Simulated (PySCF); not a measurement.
The aim was a calculation of cyclohexane (C$_{6}$H$_{12}$), singlet, at a GFN2-xTB geometry with CASSCF(10,9)/STO-3G run with PySCF.

PySCF was given this input:
```python
from pyscf import gto, scf, mcscf
import numpy

mol = gto.Mole()
mol.atom = '''
    C    -0.653427    1.127850   -0.673853
    C     0.760400    1.249836   -0.113106
    C     1.458033   -0.107139   -0.125512
    C     0.653427   -1.127850    0.673853
    C    -0.760400   -1.249836    0.113106
    C    -1.458033    0.107139    0.125512
    H    -0.601835    0.809665   -1.717932
    H    -1.150953    2.099829   -0.644735
    H     1.334015    1.969082   -0.701980
    H     0.711213    1.621462    0.913286
    H     1.557082   -0.453082   -1.157267
    H     2.462367   -0.013596    0.293635
    H     1.150953   -2.099829    0.644735
    H     0.601835   -0.809665    1.717932
    H    -1.334015   -1.969082    0.701980
    H    -0.711213   -1.621462   -0.913286
    H    -1.557082    0.453082    1.157267
    H    -2.462367    0.013596   -0.293635
'''
mol.basis = 'sto-3g'
mol.charge = 0
mol.spin = 0
mol.verbose = 4
mol.build()

mf = scf.RHF(mol)
mf.kernel()
mc = mcscf.CASSCF(mf, 43, 10)
mc.fix_spin_(ss=0.0)
mc.kernel()
occ = numpy.linalg.eigvalsh(mc.fcisolver.make_rdm1(mc.ci, mc.ncas, mc.nelecas))[::-1]
ss = mc.fcisolver.spin_square(mc.ci, mc.ncas, mc.nelecas)[0]
print('natural occupations', occ.round(4), ' <S^2>', round(ss, 4))
```

What the program printed (banner, timings and long lists left out):

```
nuclear repulsion = 257.470744890423
number of shells = 30
number of NR pGTOs = 126
number of NR cGTOs = 42
basis = sto-3g
ecp = {}

******** <class 'pyscf.scf.hf.RHF'> ********
method = RHF
initial guess = minao
damping factor = 0
level_shift factor = 0
DIIS = <class 'pyscf.scf.diis.CDIIS'>
diis_start_cycle = 1
diis_space = 8
diis_damp = 0
SCF conv_tol = 1e-09
SCF conv_tol_grad = None
SCF max_cycles = 50
direct_scf = True
direct_scf_tol = 1e-13
Set gradient conv threshold to 3.16228e-05
Initial guess from minao.
init E= -232.792957233564
  HOMO = -0.266333798689293  LUMO = 0.455081508174719  gap/eV = 19.63071
cycle= 1 E= -231.451449072421  delta_E= 1.34  |g|= 0.255  |ddm|= 4.91
  HOMO = -0.376625682879245  LUMO = 0.579164003831613  gap/eV = 26.00836
cycle= 2 E= -231.478785629521  delta_E= -0.0273  |g|= 0.0621  |ddm|= 0.465
  HOMO = -0.38602007251674  LUMO = 0.576671069313889  gap/eV = 26.19616
cycle= 3 E= -231.480528918781  delta_E= -0.00174  |g|= 0.00419  |ddm|= 0.142
  HOMO = -0.38344111713663  LUMO = 0.578604865169813  gap/eV = 26.17860
cycle= 4 E= -231.480534516529  delta_E= -5.6e-06  |g|= 0.000525  |ddm|= 0.00628
  HOMO = -0.383571038912495  LUMO = 0.578451529185943  gap/eV = 26.17797
cycle= 5 E= -231.480534646983  delta_E= -1.3e-07  |g|= 3.88e-05  |ddm|= 0.000925
  HOMO = -0.383569805614467  LUMO = 0.578452482374036  gap/eV = 26.17796
cycle= 6 E= -231.480534647753  delta_E= -7.7e-10  |g|= 4e-06  |ddm|= 7.83e-05
  HOMO = -0.38356917519043  LUMO = 0.578452508441068  gap/eV = 26.17794
Extra cycle  E= -231.480534647761  delta_E= -8.01e-12  |g|= 1.16e-06  |ddm|= 6.51e-06
converged SCF energy = -231.480534647761
Traceback (most recent call last):
  File "input.py", line 35, in <module>
  File "site-packages/pyscf/mcscf/mc1step.py", line 870, in kernel
  File "site-packages/pyscf/mcscf/casci.py", line 878, in check_sanity
AssertionError
```

Question: Diagnose this run.

Answer: The active space reaches past the basis. The run stops with an error: `AssertionError`. Mend: 9 orbitals.
```diff
 mf.kernel()
-mc = mcscf.CASSCF(mf, 43, 10)
+mc = mcscf.CASSCF(mf, 9, 10)
 mc.fix_spin_(ss=0.0)
```
The mended run converges to -231.54733 Eh.
